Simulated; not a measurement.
Eu+, configuration [Xe] 4f7 6s0.5 6p0.5 (fractional occupations, a model configuration).

Method: scalar-relativistic Kohn-Sham, BP86, spin-polarised, spherical densities, finite nucleus; open shells are filled with parallel spins first (spin-orbit coupling, left out, can overturn this in heavy ions); Fermi nuclear charge, rms radius 5.1115 fm; computed with a radial shooting solver on a logarithmic mesh with Libxc functionals.

Energy parts (hartree):
total: -10844.8940
kinetic: 11616.8242
electron-nucleus: -26417.2870
Hartree: 4199.3498
exchange-correlation: -243.7810

Orbitals (lengths in bohr, moments of r in powers of bohr; r(max) is where P^2 peaks):
| orbital | occ. | eigenvalue (hartree) | <r> | <r^4> | r(max) | <1/r> |
|---|---|---|---|---|---|---|
| 1s up | 1 | -1777.774 | 0.02232 | 1.225e-06 | 0.01420 | 70.22 |
| 1s down | 1 | -1777.774 | 0.02232 | 1.225e-06 | 0.01420 | 70.22 |
| 2s up | 1 | -292.1093 | 0.09511 | 0.0001961 | 0.08055 | 16.27 |
| 2s down | 1 | -292.1078 | 0.09511 | 0.0001960 | 0.08055 | 16.27 |
| 2p up | 3 | -260.3102 | 0.08388 | 0.0001459 | 0.06512 | 15.23 |
| 2p down | 3 | -260.3091 | 0.08388 | 0.0001459 | 0.06512 | 15.24 |
| 3s up | 1 | -64.47772 | 0.2496 | 0.007653 | 0.2289 | 5.961 |
| 3s down | 1 | -64.39512 | 0.2494 | 0.007627 | 0.2288 | 5.967 |
| 3p up | 3 | -54.57814 | 0.2481 | 0.008016 | 0.2245 | 5.612 |
| 3p down | 3 | -54.49601 | 0.2479 | 0.007982 | 0.2244 | 5.618 |
| 3d up | 5 | -41.32458 | 0.2261 | 0.006440 | 0.1838 | 5.325 |
| 3d down | 5 | -41.26139 | 0.2258 | 0.006400 | 0.1837 | 5.331 |
| 4s up | 1 | -13.05440 | 0.5663 | 0.1905 | 0.5274 | 2.506 |
| 4s down | 1 | -12.85309 | 0.5661 | 0.1905 | 0.5272 | 2.506 |
| 4p up | 3 | -9.79878 | 0.5997 | 0.2505 | 0.5505 | 2.304 |
| 4p down | 3 | -9.59801 | 0.5996 | 0.2508 | 0.5502 | 2.304 |
| 4d up | 5 | -5.26189 | 0.6545 | 0.4036 | 0.5735 | 2.024 |
| 4d down | 5 | -5.06232 | 0.6552 | 0.4081 | 0.5730 | 2.022 |
| 5s up | 1 | -1.93441 | 1.373 | 6.702 | 1.228 | 0.9648 |
| 5s down | 1 | -1.82073 | 1.396 | 7.192 | 1.243 | 0.9454 |
| 5p up | 3 | -1.15674 | 1.614 | 13.74 | 1.396 | 0.8095 |
| 5p down | 3 | -1.07036 | 1.649 | 15.04 | 1.420 | 0.7884 |
| 4f up | 7 | -0.40458 | 0.9463 | 4.847 | 0.5926 | 1.425 |
| 6s up | 0.5 | -0.34638 | 3.796 | 386.4 | 3.351 | 0.3303 |
| 4f down | 0 | -0.23290 | 1.045 | 11.06 | 0.5957 | 1.356 |
| 6p up | 0.5 | -0.22434 | 4.772 | 958.2 | 4.251 | 0.2602 |

The highest occupied level is 6p up at -6.105 eV. The configuration is held as typed, so some empty levels lie below it. Spin moment in Bohr magnetons: 8. Summed over all electrons, <r^2> = 61.21 bohr^2, which gives a Langevin (diamagnetic) susceptibility term of -48.5 x 10^-6 cm^3/mol. The density falls to 0.001 e/bohr^3 at r = 4.57 bohr. The electron density at the nucleus is 6.06e+05 e/bohr^3 (large components only).

Run time: the calculation behind this took 0.28 s of wall time on one thread (processor not recorded).
